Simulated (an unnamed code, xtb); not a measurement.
One start relaxed at several levels (xtb for GFN2-xTB, else the unnamed code in def2-TZVP; the unnamed code runs restricted): GeF2Cl2, start shape: seesaw, trans F/F.

```xyz
5

Ge     0.3667    -0.2234     0.0479
F      0.8990     0.9048     1.2354
F     -0.1655    -1.3516    -1.1397
Cl     0.2527     1.3658    -1.4109
Cl    -1.3528    -0.6956     1.2672
```
Charge 0, spin multiplicity 1.

Bonds are judged by distance (1.2 times the sum of covalent radii, 1.32 for bridging hydrogen, 1.5 where pieces are held stiffly; atoms across a flat four-ring of two O, N, S or halogen bridges, and doubly bridged s-block atoms, are not joined).

| level | first stationary point | lowering from it (kcal/mol) | final structure | point group | Cl–Ge bonds (Å) | F–Ge bonds (Å) | lowest mode (cm⁻¹) | rough cost (core-s, shared machine) |
|---|---|---|---|---|---|---|---|---|
| GFN2-xTB | minimum | 0.0 | same bonds, four-coordinate with largest angles of 120° and 109° | C2v | 2.075 | 1.743 | 101 | - |
| PBE | minimum | 0.0 | same bonds, tetrahedral | C2v | 2.120 | 1.730 | 129 | 100 |
| PBE0 | minimum | 0.0 | same bonds, tetrahedral | C2v | [?] | [?] | [?] | 200 |

### Question
Estimate the withheld PBE0 entries.

### Answer

- PBE0, Cl–Ge bonds (Å): 2.097
- PBE0, F–Ge bonds (Å): 1.705
- PBE0, lowest mode (cm⁻¹): 137
